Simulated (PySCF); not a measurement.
Input for PySCF:
```python
from pyscf import gto, scf

mol = gto.Mole()
mol.atom = '''
    C     2.533114    0.469340    0.315377
    C     1.235217   -0.287259   -0.073214
    O     1.352484   -1.415002   -0.564172
    C     0.070106    0.447527    0.199846
    C    -1.267587    0.080629   -0.019059
    C    -2.275345    1.176137    0.419421
    O    -1.724950   -0.962650   -0.497584
    H     3.399270   -0.147562    0.081307
    H     2.533744    0.695163    1.381333
    H     2.603309    1.406508   -0.236028
    H     0.223966    1.429695    0.638440
    H    -2.165861    1.385959    1.483022
    H    -3.291438    0.835907    0.226079
    H    -2.096297    2.097304   -0.134339
'''
mol.basis = 'def2-sv(p)'
mol.charge = 0
mol.spin = 1
mol.verbose = 4
mol.build()

mf = scf.UHF(mol)
mf = mf.density_fit(auxbasis='def2-universal-jkfit')
mf.kernel()
mf.analyze()
```

Question: Predict the dipole moment from DF-HF/def2-SV(P) run with PySCF.

Answer: 4.88 D

Question: Give the number of basis functions at the level DF-HF/def2-SV(P).

Answer: 112

Question: Give the HOMO energy at the level DF-HF/def2-SV(P).

Answer: -11.35 eV

Question: What total energy does DF-HF/def2-SV(P) give?

Answer: -342.8175 Eh

Question: Give the <S^2> at the level DF-HF/def2-SV(P).

Answer: 1.127

Question: What nuclear repulsion energy does DF-HF/def2-SV(P) give?

Answer: 280.3064 Eh

These values belong to the state on which the SCF converged, which isn't shown to be the lowest.
